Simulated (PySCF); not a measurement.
Isomers of C3H8Si. Gas-phase values, no solvent. One relaxed conformer stands for each flexible species; it need not be the lowest. Strings in code marks are SMILES.

Method: PBE-D3(BJ)/def2-TZVP // PBE0-D3(BJ)/def2-TZVP (PySCF 2.14.0). All candidates: neutral, multiplicity 1. Delta-SCF ions had no search for a lower state. Excitations are Tamm–Dancoff values on a coarser integration grid. The basis has no diffuse functions, so Rydberg states are missing or too high.

The S1 excitation (TDA) comes out as 6.11 eV, the brightest of the four lowest singlets (TDA) is 6.70 eV and the vertical ionisation energy (Delta-SCF) comes out as 9.17 eV.

### Question
Identify which member has these values.
(A) `C=[SiH]CC` (C–Si–C–C torsion 0°)
(B) `C[C@@H]1C[SiH2]1`
(C) `C/C=C/[SiH3]`
(D) `C=CC[SiH3]` (C–C–C–Si torsion 106°)

### Answer
D, `C=CC[SiH3]` (C–C–C–Si torsion 106°). The others give `C=[SiH]CC` (C–Si–C–C torsion 0°): 5.37 eV, 5.67 eV, 8.30 eV; `C/C=C/[SiH3]`: 6.60 eV, 6.86 eV, 9.40 eV; `C[C@@H]1C[SiH2]1`: 5.91 eV, 5.95 eV, 8.64 eV
